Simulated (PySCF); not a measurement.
Compounds:

A. `CN[C@@H](C)C(F)(F)F`
B. `InChI=1S/C7H9N3/c1-2-10-8-5-7(9-10)6-3-4-6/h2,5-6H,1,3-4H2`
C. `Cc1cnncc1C#N`
D. `C=CN(C)NC`

Spectrum 1. 1H NMR (400 MHz, computed): δ 9.73 (s, 1H), 9.54 (s, 1H), 2.68 (s, 3H). 13C{1H} NMR (computed): δ 157.1 (CH), 155.5 (CH), 144.6 (C), 120.9 (C), 115.8 (C), 19.3 (CH3).

Spectrum 2. 1H NMR (400 MHz, computed): δ 6.55 (m, 1H), 3.78 (m, 1H), 3.45 (m, 1H), 2.79 (s, 3H), 2.72 (br s, 1H), 2.57 (s, 3H). 13C{1H} NMR (computed): δ 149.8 (CH), 82.4 (CH2), 36.7 (CH3), 35.8 (CH3).

Spectrum 3. 1H NMR (400 MHz, computed): δ 2.87 (m, 1H), 2.74 (s, 3H), 1.29 (d, 3H), 0.09 (br s, 1H). 13C{1H} NMR (computed): δ 136.4 (C), 62.5 (CH), 39.2 (CH3), 17.4 (CH3).

Spectrum 4. 1H NMR (400 MHz, computed): δ 7.34 (m, 1H), 7.10 (s, 1H), 6.41 (m, 1H), 5.21 (m, 1H), 2.26 (m, 1H), 1.14 (m, 2H), 0.63 (m, 2H). 13C{1H} NMR (computed): δ 159.6 (C), 139.3 (CH), 132.8 (CH), 107.8 (CH2), 12.7 (CH2), 11.1 (CH).

- geometry from GFN2-xTB
- shieldings: GIAO PBE0/pcSseg-1
- program: PySCF 2.14
- one computed conformer, no relativistic terms, equivalent nuclei averaged, no solvent

Chemical shifts δ = σref − σ; 1H (σ = 31.72 ppm) and 13C (σ = 186.93 ppm) against TMS, all at this level. Splittings of carbon signals by F and P are missing where no couplings were computed. Where no couplings were computed, multiplicities follow the n + 1 count of equivalent neighbours, and m marks all less simple cases (inequivalent or close neighbours, rings, F or P nearby). Shifts are as computed. Against solution values, carbons near 30 ppm lie about +3 ppm off and those near 130 ppm about +5 ppm. Of 1211 compounds with measured shifts, 218 miss one by over three times the rms of a fit or turn the order of signals round; such compounds aren't used in these exercises. OH and NH positions are gas-phase values without hydrogen bonding to other molecules.

Which spectrum belongs to which compound?

Results:

1–C, 2–D, 3–A, 4–B.

- Spectrum 1 (C): 6 13C signals; δC 157.1 is an aromatic CH next to a ring nitrogen; δC 155.5 is an aromatic CH next to a ring nitrogen.
- Spectrum 2 (D): 4 13C signals; δC 149.8 is an alkene carbon bearing nitrogen; δC 82.4 is a β carbon of an enol-ether or enamine type C=C.
- Spectrum 3 (A): 4 13C signals; δC 136.4 is a CF3 carbon; δC 62.5 is an sp3 CH bonded to N.
- Spectrum 4 (B): 6 13C signals; δC 139.3 is an alkene CH; δC 107.8 is a terminal =CH2 carbon.

Run times: 4 timed runs behind this (PBE0/pcSseg-1 NMR shielding; inputs of 14 to 19 atoms) took 18 to 52 s of wall time each, on one thread of various Arm Neoverse and Intel Xeon processors (where recorded). Some hosts were shared with other jobs.
